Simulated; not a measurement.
Isolated molecules relaxed with PBE0-D4/def2-TZVP; ΔE leaves out vibrations. CCSD(T)/CBS is the MP2 limit (def2-TZVPP, def2-QZVPP) plus CCSD(T) − MP2 in def2-TZVPP, frozen cores. This one scheme is used for every species. Functionals use def2-TZVPP. B3LYP here is the variant with VWN-RPA as its local correlation; programs differ in this. For Ge outer-core shells are correlated without core-valence functions, which leaves a few kJ/mol of doubt a bond. Scalar relativity is left out up to krypton. One conformer a species, not always the lowest.

`[CH3][Ge]([OH])([OH])[Cl]` + H₂O → `[OH][Ge]([OH])([OH])[Cl]` + CH₄  (formal hydrolysis of a Ge–C bond)

| level | ΔE (kJ/mol) | difference from CCSD(T)/CBS |
| --- | --- | --- |
| PBE-D4 | -34.6 | -1.2 |
| PBE0-D4 | -35.1 | -1.7 |
| B3LYP-D4 | -40.8 | -7.4 |
| ωB97X-V | -41.5 | -8.1 |
| ωB97M-V | -38.9 | -5.5 |
| B2PLYP | -44.2 | -10.8 |
| r2SCAN | -44.3 | -10.9 |
| PBE0 | -36.9 | -3.5 |
| HF/def2-TZVPP | -55.3 | -21.9 |
| SCS-MP2/def2-TZVPP | -43.8 | -10.4 |
| CCSD(T)/def2-TZVPP | -40.6 | -7.2 |
| HF/def2-QZVPP | -55.5 | -22.1 |
| MP2/def2-QZVPP | -35.2 | -1.8 |
| SCS-MP2/def2-QZVPP | -40.1 | -6.7 |
| HF/CBS(def2) | -55.5 | -22.1 |
| CCSD/CBS(def2) | -34.0 | -0.6 |
| CCSD(T)/CBS | -33.4 | 0 |

Largest T1 diagnostic among the species: 0.011.

In def2-TZVPP, CCSD(T) changes the Hartree–Fock value by +14.7 kJ/mol (the triples alone add +0.6 kJ/mol) and MP2 changes it by +16.0 kJ/mol.

CCSD(T)/CBS has its own doubt, a few kJ/mol and more with outer-core shells, so smaller differences from it don't rank the levels.

Wall-clock times of runs on species here (3 to 10 atoms): B97M-V/def2-TZVPP single point (3 runs), 0.55 to 11 s each on 2 to 4 threads; MP2/def2-QZVPP single point (2 runs), 2.8 to 27 s each on 2 to 4 threads, plus one NVIDIA H100 GPU for one of the runs. The processor was AMD EPYC 7R13 (where recorded). Some hosts and some GPUs were shared with other jobs. The program was a development build.
